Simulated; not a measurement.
## FHSe2Si: structure from calculated spectroscopic constants

These gas-phase data were calculated for one isomer of FHSe2Si at B3LYP-D3(BJ)/def2-SVP (harmonic, unscaled wavenumbers; equilibrium rotational constants with average atomic masses):

* rotational constants: 2.216, 1.917, 1.097 GHz
* all wavenumbers above 1500 cm⁻¹: 2299
* dipole moment: 1.19 D (PBE0/def2-TZVPD)

Candidates:

(1) `F[Si](=[Se])[SeH]`, a singlet
(2) `F[SiH]1[Se][Se]1`, a singlet

Problem. Which candidate do the data belong to?

Solution. Candidate (2). The band at 2299 cm⁻¹ lies where the Si–H stretch is expected; (1) has no mode between 2000 and 2380 cm⁻¹.

The same quantities for all candidates:

|  | rotational constants (GHz) | wavenumbers above 1500 cm⁻¹ | dipole (D) | E above the lowest, B3LYP-D3(BJ)/def2-SVP (kcal/mol) |
| --- | --- | --- | --- | --- |
| (1) | 4.355, 0.8176, 0.6884 | 2419 | 2.41 | 0.0 |
| (2) | 2.216, 1.917, 1.097 | 2299 | 1.19 | 4.5 |

Each candidate is one conformer. Programs: an electronic-structure code.

Time and hardware: 6 timed runs behind this (inputs of 5 atoms) took 33 s to 3.8 min of wall time each (median 53 s), on one thread of Intel Xeon at 2.5 GHz (Skylake/Cascade Lake). The hosts were shared, and the program was a development build.
